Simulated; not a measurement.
`BC(O)(F)Cl` + H₂O → `OC(O)(F)Cl` + BH₃ at 600 K and 1 bar (formal hydrolysis of a C–B bond).

Computed with an electronic-structure code on PBE0-D4/def2-TZVP structures; ΔE is electronic, products minus reactants. CCSD(T)/CBS adds triple-zeta CCSD(T) − MP2 to the extrapolated MP2 energy (def2 sets, frozen cores). This one scheme is used for every species. One conformer a species, not always the lowest. Close contacts that the SMILES don't draw, and that count in the energies: O···B 1.81 Å in `BC(O)(F)Cl`.

```csv
species,CCSD(T)/CBS energy (Eh),H − E (kJ/mol),S (J/(mol·K))
`BC(O)(F)Cl`,-699.35373,171.3,388.6
H₂O,-76.37941,76.8,212.8
`OC(O)(F)Cl`,-749.17184,150.4,375.9
BH₃,-26.55200,91.5,217.3
```

H − E and S are ideal-gas, rigid-rotor, harmonic terms from PBE0-D4/def2-TZVP, for one conformer and one mirror image of each species. 1 Eh = 2625.50 kJ/mol, R = 8.31446 J/(mol·K).

Question: By hand: ΔE, ΔH, ΔS and ΔG.

Answer: ΔE = (-749.17184) + (-26.55200) − (-699.35373) − (-76.37941) = 0.00930 Eh = 24.4 kJ/mol. Δ(H − E) = 150.4 + 91.5 − 171.3 − 76.8 = -6.2, so ΔH = 18.2 kJ/mol. ΔS = 375.9 + 217.3 − 388.6 − 212.8 = -8.2 J/(mol·K). ΔG = 18.2 − 600 × (-8.2)/1000 = 23.1 kJ/mol.

Question: By hand: the equilibrium constant, and the temperature at which ΔG would vanish if ΔH and ΔS stayed fixed.

Answer: log₁₀ K = −ΔG/(RT ln 10) = -2.0. ΔH and −TΔS have one sign here, so there is no such temperature.

The number of gas molecules stays the same, so ΔS is small and ΔH decides. A doubt of 5 kJ/mol in ΔE shifts log₁₀ K by 0.4 here. Other conformers and mirror images would add mixing entropy, several J/(mol·K) or more a flexible species. These are equilibria of isolated gas molecules and say nothing of rates. Largest T1 diagnostic: 0.013 (customary marks: 0.02 for closed shells, 0.045 for open ones).

ΔS is within the doubt of such terms, so its sign, and with it that verdict, could turn.

Wall times of runs on species here (3 to 8 atoms): PBE0-D4/def2-TZVP relaxation (4 runs), 0.8 to 66 s each; PBE0-D4/def2-TZVP vibrational analysis (4 runs), 0.8 s to 2.6 min each. They ran on 2 threads of Arm Neoverse V1 (where recorded). Some hosts were shared with other jobs. The program was a development build.
